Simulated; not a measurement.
Isoelectronic series with 59 electrons, all held in the configuration [Xe] 4f3 6s2, which need not be the ground one along the series. Method: Dirac Kohn-Sham, PBE, spin-unpolarised, spherical densities, finite nucleus; open shells fill j = l - 1/2 first; Fermi nuclear charge, rms radius of each element as measured or else 0.836 A^(1/3) + 0.57 fm; computed with a radial shooting solver on a logarithmic mesh with Libxc functionals. Total energies (hartree) and orbital eigenvalues (eV) (* marks an orbital that is empty in some or all of the ions):

ion,E (hartree),4f7/2*,4f5/2,6s1/2,5p3/2
Pr,-9242.1627,-0.9983,-1.3359,-3.4565,-20.5856
Sm3+,-10431.0126,-53.2608,-53.9705,-26.4585,-60.4877
Tb6+,-11704.9143,-129.0409,-130.2177,-60.1454,-114.9655
Lu12+,-14514.5059,-335.2975,-337.8416,-154.1793,-259.2229
W15+,-16054.8172,-463.5511,-467.0493,-213.8036,-347.9289
Ir18+,-17688.9537,-607.8586,-612.5278,-281.6963,-447.3860
Hg21+,-19420.0210,-767.9212,-774.0077,-357.8752,-557.4930
Bi24+,-21251.5657,-943.5246,-951.3057,-442.4166,-678.1986
Rn27+,-23187.2787,-1134.508,-1144.294,-535.4383,-809.4855
Ac30+,-25232.4270,-1340.737,-1352.871,-637.1145,-951.3556
U33+,-27390.9104,-1562.113,-1576.976,-747.6258,-1103.835
Am36+,-29669.8484,-1798.534,-1816.542,-867.2349,-1266.952
Cf39+,-32076.3977,-2049.912,-2071.524,-996.2362,-1440.751
Md42+,-34616.9117,-2316.180,-2341.892,-1134.929,-1625.288
Rf45+,-37300.9626,-2597.258,-2627.608,-1283.706,-1820.619
Bh48+,-40140.0137,-2893.062,-2928.634,-1443.029,-2026.804
Ds51+,-43144.7596,-3203.526,-3244.948,-1613.361,-2243.917

Estimate the row of Er9+.

Answer. E (hartree) -13065.3627; 4f7/2* -223.5455; 4f5/2 -225.3247; 6s1/2 -102.8905; 5p3/2 -181.4532.

Cost: 18 timed runs behind this needed 0.13 to 0.16 s of wall time each (median 0.14 s), on one thread (processor not recorded).
